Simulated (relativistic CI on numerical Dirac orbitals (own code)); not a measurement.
## Radial parameters of Sg84+

Computed by Dirac-Coulomb-Breit CI, orbitals from a KLI potential per configuration, model QED (radiative potential, 1s self-energy scaled to tabulated hydrogen-like ionisation energies), unscaled Slater integrals (own radial code, finite nucleus).

Slater integrals F^k, G^k are unscaled and averaged over j, outside the closed core [Ne]; ζ comes from projecting the Hamiltonian with its Breit term on Σ l·s of the shell.

- 3s²3p⁶3d⁴: F^2(3d,3d) = 940730, F^4(3d,3d) = 607720, ζ(3d) = 1.2642e+06 cm⁻¹; <r>(3d) = 0.1085, <r^2>(3d) = 0.01363 (bohr units).
- 3s²3p⁵3d⁵: ζ(3p) = 1.1182e+07, F^2(3d,3d) = 940110, F^4(3d,3d) = 607300, F^2(3p,3d) = 821220, G^1(3p,3d) = 874140, G^3(3p,3d) = 580600, ζ(3d) = 1.2586e+06 cm⁻¹; <r>(3p) = 0.1177, <r^2>(3p) = 0.01626, <r>(3d) = 0.1085, <r^2>(3d) = 0.01364 (bohr units).
- 3s²3p⁴3d⁶: F^2(3p,3p) = 801900, ζ(3p) = 1.1183e+07, F^2(3d,3d) = 939470, F^4(3d,3d) = 606870, F^2(3p,3d) = 820960, G^1(3p,3d) = 874230, G^3(3p,3d) = 580550, ζ(3d) = 1.2529e+06 cm⁻¹; <r>(3p) = 0.1177, <r^2>(3p) = 0.01627, <r>(3d) = 0.1086, <r^2>(3d) = 0.01366 (bohr units).

**Question.** Give the Racah parameters of the d shell in 3s²3p⁶3d⁴.

**Answer.** B = F²/49 − 5F⁴/441 = 12308 cm⁻¹ and C = 35F⁴/441 = 48232 cm⁻¹.

Averages of the first 10 configurations, taken without configuration mixing, which lowers the lowest level and can move excited configurations by several eV; other configurations of the list can lie among them:

```tsv
Configuration	Parity	States	Average energy above the lowest level (eV)
3s²3p⁶3d⁴	even	210	952.9
3s²3p⁵3d⁵	odd	1512	2390.9
3s²3p⁴3d⁶	even	3150	3842.4
3s3p⁶3d⁵	even	504	4191.4
3p⁶3d⁶	even	210	7448.3
3s3p⁵3d⁶	odd	2520	5626.7
3s²3p⁶3d³4s	even	240	5175.2
3s²3p⁶3d³4p	odd	720	5869.4
3s²3p⁶3d³4d	even	1200	6440.1
3s²3p⁵3d⁴4s	odd	2520	6599.2
```

Cost: the calculation behind this took 0.96 s (wall time) on one thread (processor not recorded).
